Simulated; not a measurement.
No47+, configuration [Kr] 4d10 4f9. Method: scalar-relativistic Kohn-Sham, PBE, spin-unpolarised, spherical densities, point nucleus; computed with a radial shooting solver on a logarithmic mesh with Libxc functionals.

Normalised radial functions P(r) = r R(r), r in bohr:

| r | 3d | 4f |
|---|---|---|
| 0.001142 | 0.0002 | 0.0000 |
| 0.001452 | 0.0005 | 0.0000 |
| 0.001845 | 0.0009 | 0.0000 |
| 0.002346 | 0.0016 | 0.0000 |
| 0.002982 | 0.0030 | 0.0000 |
| 0.003761 | 0.0054 | 0.0000 |
| 0.004781 | 0.0101 | 0.0001 |
| 0.006078 | 0.0187 | 0.0001 |
| 0.007726 | 0.0344 | 0.0003 |
| 0.009822 | 0.0626 | 0.0008 |
| 0.01249 | 0.1124 | 0.0018 |
| 0.01587 | 0.1979 | 0.0041 |
| 0.02018 | 0.3396 | 0.0093 |
| 0.02565 | 0.5640 | 0.0208 |
| 0.03261 | 0.8975 | 0.0451 |
| 0.04146 | 1.3533 | 0.0941 |
| 0.0527 | 1.9071 | 0.1873 |
| 0.067 | 2.4698 | 0.3522 |
| 0.08517 | 2.8805 | 0.6177 |
| 0.1083 | 2.9504 | 0.9947 |
| 0.1376 | 2.5742 | 1.4457 |
| 0.1736 | 1.8708 | 1.8465 |
| 0.2207 | 1.0606 | 2.0606 |
| 0.2805 | 0.4467 | 1.9298 |
| 0.3566 | 0.1303 | 1.4616 |
| 0.4533 | 0.0240 | 0.8507 |
| 0.5763 | 0.0025 | 0.3545 |
| 0.7326 | 0.0001 | 0.0959 |
| 0.9314 | 0.0000 | 0.0148 |

3d: eigenvalue -6781.9 eV, 0 radial nodes, <r> = 0.121 bohr, 90 % of the charge inside 0.187 bohr. 4f: eigenvalue -2452.7 eV, 0 radial nodes, <r> = 0.269 bohr, 90 % of the charge inside 0.404 bohr.

Cost: the run behind this took 0.12 s of wall time on one thread (processor not recorded).
